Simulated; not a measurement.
Geometry (Å), basis def2-TZVPD:
```xyz
2

Ga     0.00000     0.00000    -0.87131
Cl     0.00000     0.00000     1.58885
```

Output of a run of the program:

```
WARN dft: RAYON_NUM_THREADS=1 ignored (pool sized by the plan → 1); use --threads N
Functional definition: BLYP
integrals: 0.03 GiB planned
656 factors; their error is unknown
mean field: 0.28 GiB planned
mean field evaluation 1: about -64896.9652 eV, gradient 4.0e1 eV
mean field evaluation 2: about -64883.9122 eV, gradient 6.2e1 eV
mean field evaluation 4: about -64904.6433 eV, gradient 8.4e0 eV
mean field evaluation 8: about -64904.9927 eV, gradient 1.9e-2 eV
mean field evaluation 16: about -64904.9112 eV, gradient 2.2e0 eV
mean field evaluation 32: about -64903.8460 eV, gradient 5.0e-4 eV
mean field evaluation 64: about -64903.8459 eV, gradient 1.4e-2 eV
mean field -64904.97149590 eV, -2385.2137083046 hartree, gradient 2.6e-5 eV, S^2 0.751855; 7 other end points of the search recorded, 0 dependent functions left out
the calculation of the forces begins
reference -64904.97172619 eV, -2385.2137167675 hartree; 25, 24 occupied and 75, 76 virtual orbitals, 656 factors
Total energy: -64904.97172619 eV, -2385.2137167675 hartree
Atom 0 at    -0.000000    -0.000000    -0.871305 Å, force     0.000000    -0.000000    -0.084641 eV/Å
Atom 1 at     0.000000     0.000000     1.588851 Å, force     0.000000     0.000000     0.084641 eV/Å
Dipole moment:     0.000000    -0.000000    -0.157992 e Å
```

### Question
Write an input that produces this run.

### Answer
Several could match; the one computed here: 
Input:
```yaml
crystal:
  periodic: [false, false, false]
  atoms:
    - {symbol: Ga, position_ang: [-0.00000000, -0.00000000, -0.87130525]}
    - {symbol: Cl, position_ang: [0.00000000, 0.00000000, 1.58885075]}
basis:
  gaussian:
    orbitals: def2-TZVPD
hamiltonian:
  xc: {name: BLYP}
total_charge: -1
magnetization: {spin_polarized: true, initial_magnetization: 1}
output: {forces: true}
```
